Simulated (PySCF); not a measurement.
A GIAO shielding run with PySCF 2.14 (density fitting, non-relativistic, gas phase) on `C([N+](=C)C)CCC`, [C6H14N]+:

```
{"job": {"kind": "nmr", "xc": "PBE0", "basis": "pcSseg-1"}, "charge": 1, "multiplicity": 1}
C     -2.275646    -1.349729     0.457421
N     -1.817740    -0.265277    -0.013606
C     -2.438715     1.004273     0.238996
C     -0.600684    -0.224465    -0.791585
C      0.618062    -0.000225     0.120981
C      1.909257     0.015130    -0.697371
C      3.119565     0.211501     0.207814
H     -1.795330    -2.293276     0.239658
H     -3.155062    -1.359783     1.085558
H     -2.831676     1.411430    -0.695052
H     -1.701239     1.711506     0.619844
H     -3.253572     0.913785     0.954168
H     -0.470583    -1.167977    -1.325147
H     -0.663815     0.588920    -1.516317
H      0.668252    -0.801762     0.860846
H      0.523013     0.947282     0.653867
H      1.869117     0.821799    -1.430927
H      2.010210    -0.926377    -1.239615
H      3.191625    -0.592045     0.936466
H      4.028990     0.214681    -0.385517
H      3.057049     1.157552     0.739774
```

Hardware: 1 thread of an Arm Neoverse V1, shared host. The job also computes population analyses, field gradients.

Q: How large is the calculation?

A: 56 electrons, 189 basis functions and 970 auxiliary functions.

Q: How long does it take?

A: 31 s of wall time, with 13 SCF cycles and 4 response iterations. Times on a shared host scatter by some tens of per cent.
